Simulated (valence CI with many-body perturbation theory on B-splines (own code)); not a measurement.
E1 line list for Ds⁹⁶⁺

Computed by valence CI with perturbative core correlation (CI+MBPT): four valence electrons over a frozen Dirac-Fock core [Ne], radial functions for each j: 11 s, 11 p, 9 d, 7 f, 5 g, 2 h, 1 i, with the one-electron correlation potential Σ1, the two-electron term Σ2, the three-electron term Σ3, Breit, model QED; selected CI, second order for the rest (own B-spline code, finite nucleus).

No measured spectrum was set against this ion. As an estimate, large intervals hold to a few tenths of a per cent, small ones and those within an open d or f shell to about a per cent.

Lines 101 to 150 of 279 in falling wavelength, among levels below 6852.5 eV, chosen from the strongest by gf and those to the six lowest levels. Wavelengths and rates use the calculated energies. Electric multipoles are in the length gauge, E1 and E2 with the static RPA response of the core. Weak lines are less certain than strong ones. Lines between different terms over intervals too small for the method are left out, as are lines whose strength nearly cancels. The highest levels of a list are the least certain.

Levels are named by their leading jj configuration (3d3/2^4 stands for four electrons in 3d with j = 3/2), which in mixed levels can hold well under half, so a name can repeat and another be missing. Letters in brackets count levels of one name in rising energy.

```csv
λ vac (nm),Upper,Lower,A (s⁻¹),log gf,Branch %
1.365,(3s 3p1/2 3p3/2 3d5/2) J=2 [c],(3s 3p1/2 3p3/2^2) J=2 [b],9.28e+11,-0.89,5.2
1.364,(3s 3p1/2 3p3/2 3d5/2) J=1 [b],(3s 3p1/2 3p3/2^2) J=0,1.71e+12,-0.85,5.3
1.360,(3s 3p1/2 3p3/2 3d5/2) J=3 [d],(3s 3p1/2 3p3/2^2) J=2 [b],3.01e+12,-0.23,3.1
1.360,(3s^2 3p3/2 3d5/2) J=3,(3s^2 3p3/2^2) J=2,5.09e+12,0.00,96.8
1.355,(3s 3p1/2 3p3/2 3d5/2) J=4 [c],(3s 3p1/2 3p3/2^2) J=3,2.61e+12,-0.19,6.7
1.352,(3s^2 3d3/2 3d5/2) J=4,(3s^2 3p3/2 3d3/2) J=3,2.79e+12,-0.16,1.4
1.343,(3s 3p1/2 3p3/2 3d5/2) J=3 [b],(3s 3p1/2 3p3/2^2) J=2 [a],3.22e+11,-1.21,2.1
1.336,(3s 3p1/2^2 3d5/2) J=2,(3s 3p1/2^2 3p3/2) J=2,3.70e+11,-1.31,12.7
1.333,(3s 3p1/2 3p3/2 3d5/2) J=1 [a],(3s 3p1/2 3p3/2^2) J=2 [a],3.60e+11,-1.54,6.8
1.331,(3s^2 3p3/2 3d5/2) J=1,(3s^2 3p3/2^2) J=2,3.54e+11,-1.55,9.0
1.315,(3s 3p1/2 3p3/2 3d5/2) J=3 [d],(3s 3p1/2 3p3/2^2) J=3,2.05e+11,-1.43,0.2
1.311,(3s 3p1/2 3p3/2 3d5/2) J=3 [c],(3s 3p1/2 3p3/2^2) J=2 [a],4.14e+11,-1.13,0.6
0.5266,(3s^2 3p3/2^2) J=2,(3s^2 3p1/2 3d3/2) J=2,1.73e+10,-3.44,4.1
0.5255,(3s^2 3p3/2^2) J=2,(3s 3p1/2^2 3p3/2) J=1,1.49e+11,-2.51,35.7
0.5181,(3s^2 3p3/2^2) J=0,(3s 3p1/2^2 3p3/2) J=1,1.41e+11,-3.25,41.1
0.5180,(3s^2 3p3/2^2) J=2,(3s 3p1/2^2 3p3/2) J=2,5.08e+10,-2.99,12.2
0.4166,(3s 3p1/2 3p3/2 3d3/2) J=2 [a],(3s^2 3p1/2 3d3/2) J=2,2.45e+12,-1.50,54.4
0.4159,(3s 3p1/2 3p3/2^2) J=2 [a],(3s^2 3p1/2 3p3/2) J=2,2.86e+11,-2.43,1.2
0.4159,(3s 3p1/2 3p3/2 3d3/2) J=2 [a],(3s 3p1/2^2 3p3/2) J=1,1.70e+12,-1.66,37.8
0.4155,(3s 3p1/2 3p3/2 3d5/2) J=2 [a],(3s^2 3p1/2 3d5/2) J=2,1.34e+13,-0.76,82.6
0.4150,(3s 3p1/2 3p3/2 3d3/2) J=1 [a],(3s^2 3p1/2 3d3/2) J=2,1.37e+12,-1.98,39.1
0.4148,(3s 3p1/2 3p3/2 3d3/2) J=0,(3s 3p1/2^2 3p3/2) J=1,7.96e+11,-2.69,85.8
0.4144,(3s 3p1/2 3p3/2 3d3/2) J=1 [a],(3s 3p1/2^2 3p3/2) J=1,4.13e+09,-4.50,0.1
0.4142,(3s 3p1/2 3p3/2^2) J=2 [a],(3s^2 3p1/2 3p3/2) J=1,2.39e+13,-0.51,98.2
0.4138,(3s 3p1/2 3p3/2 3d3/2) J=2 [d],(3s^2 3p1/2 3d3/2) J=1,1.49e+13,-0.72,7.3
0.4137,(3s 3p1/2 3p3/2 3d3/2) J=3 [a],(3s^2 3p1/2 3d3/2) J=2,1.68e+12,-1.52,41.1
0.4126,(3s 3p1/2 3d3/2^2) J=2 [a],(3s 3p1/2^2 3d3/2) J=2,3.92e+12,-1.30,64.0
0.4117,(3s 3p1/2 3p3/2 3d5/2) J=3 [b],(3s^2 3p1/2 3d5/2) J=3,1.24e+13,-0.66,80.0
0.4113,(3s 3p1/2 3p3/2^2) J=3,(3s^2 3p1/2 3p3/2) J=2,1.66e+13,-0.53,98.9
0.4112,(3s 3p1/2 3p3/2 3d3/2) J=2 [a],(3s 3p1/2^2 3p3/2) J=2,1.32e+11,-2.78,2.9
0.4106,(3s 3p1/2 3p3/2 3d5/2) J=4 [b],(3s^2 3p1/2 3d5/2) J=3,8.28e+12,-0.73,80.2
0.4097,(3s 3p1/2 3p3/2 3d5/2) J=2 [b],(3s^2 3p1/2 3d5/2) J=3,1.60e+13,-0.70,72.0
0.4097,(3s 3p1/2 3p3/2 3d3/2) J=1 [a],(3s 3p1/2^2 3p3/2) J=2,1.98e+12,-1.82,56.8
0.4093,(3s 3p1/2 3p3/2 3d3/2) J=2 [e],(3s^2 3p1/2 3d3/2) J=1,4.76e+13,-0.22,17.5
0.4092,(3s 3p1/2 3p3/2 3d3/2) J=2 [b],(3s^2 3p1/2 3d3/2) J=2,1.84e+12,-1.64,5.4
0.4086,(3s 3p1/2 3p3/2 3d5/2) J=3 [c],(3s^2 3p1/2 3d5/2) J=3,5.19e+12,-1.04,7.7
0.4085,(3s 3p1/2 3p3/2 3d3/2) J=2 [b],(3s 3p1/2^2 3p3/2) J=1,2.83e+13,-0.45,82.2
0.4084,(3s 3p1/2 3p3/2 3d3/2) J=3 [a],(3s 3p1/2^2 3p3/2) J=2,2.25e+12,-1.40,54.9
0.4083,(3s 3p1/2 3p3/2 3d5/2) J=4 [c],(3s^2 3p1/2 3d5/2) J=3,3.61e+13,-0.09,92.7
0.4081,(3s 3p1/2 3p3/2 3d3/2) J=1 [d],(3s^2 3p1/2 3d3/2) J=1,1.79e+13,-0.87,6.4
0.4081,(3s 3p1/2 3p3/2^2) J=0,(3s^2 3p1/2 3p3/2) J=1,2.33e+13,-1.24,99.5
0.4080,(3s 3p1/2 3p3/2 3d5/2) J=3 [c],(3s^2 3p1/2 3d5/2) J=2,5.97e+13,0.02,88.6
0.4073,(3s^2 3d3/2^2) J=0 [a],(3s^2 3p1/2 3d3/2) J=1,3.87e+13,-1.02,17.4
0.4071,(3s 3p1/2 3p3/2^2) J=2 [b],(3s^2 3p1/2 3p3/2) J=2,4.23e+13,-0.28,83.6
0.4070,(3s 3p1/2 3p3/2 3d3/2) J=2 [c],(3s^2 3p1/2 3d3/2) J=2,3.36e+13,-0.38,62.1
0.4070,(3s 3p1/2 3p3/2 3d5/2) J=1 [b],(3s^2 3p1/2 3d5/2) J=2,2.87e+13,-0.67,89.2
0.4067,(3s 3p1/2^2 3p3/2) J=1,(3s^2 3p1/2^2) J=0,1.82e+13,-0.87,99.2
0.4064,(3s 3p1/2 3p3/2 3d3/2) J=2 [c],(3s 3p1/2^2 3p3/2) J=1,8.39e+12,-0.98,15.5
0.4063,(3s 3p1/2 3p3/2^2) J=1 [a],(3s^2 3p1/2 3p3/2) J=2,1.56e+11,-2.93,0.5
0.4058,(3p1/2^2 3p3/2 3d3/2) J=1,(3s 3p1/2^2 3d3/2) J=2,1.42e+13,-0.98,50.5
```

The run behind this took 5 min on one thread of AMD EPYC 7R43 (Zen 3). The host was shared, so the time is rough.
